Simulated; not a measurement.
The gradient vanishes at this geometry of AlBr2.

```xyz
3

Al     0.1030    -0.5607    -0.5026
Br    -0.0263     1.6070    -1.2238
Br    -0.0767    -1.0463     1.7263
```
Charge 0, spin multiplicity 2.

Is this stationary point a minimum or a saddle point for PBE/def2-TZVP, unrestricted as run? Give the evidence from the Hessian.

Minimum. Harmonic wavenumbers (cm⁻¹): 89, 324, 444. At this point <S²> = 0.75.
